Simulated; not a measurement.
Results of a calculation; reference values are marked as such.
All-electron atom: Mo XXXVI in [He] 2s2 2p3.

Code: a radial shooting solver on a logarithmic mesh with Libxc functionals. Model: Dirac Kohn-Sham, SOGGA, spin-unpolarised, spherical densities, point nucleus; open shells are shared between the two j in proportion to 2j + 1.

Energy parts (eV):
part                       energy
total                  -74727.691
kinetic                 78211.344
electron-nucleus      -157871.826
Hartree                  6285.027
exchange-correlation    -1352.236

Orbitals (lengths in bohr, moments of r in powers of bohr; r(max) is where P^2 peaks):
orbital  occ.  eigenvalue (eV)   r(max)  <1/r>
1s1/2       2        -22330.41  0.02286  43.62
2s1/2       2        -4976.347   0.1263  10.41
2p1/2       1        -4825.436  0.09745  10.35
2p3/2       2        -4705.660   0.1010  9.865

The highest occupied level is 2p3/2 at -4705.7 eV. Summed over all electrons, <r^2> = 0.1120 bohr^2, which gives a Langevin (diamagnetic) susceptibility term of -0.0887 x 10^-6 cm^3/mol.

Timing: the calculation behind this took 0.04 s of wall time on one thread (processor not recorded).
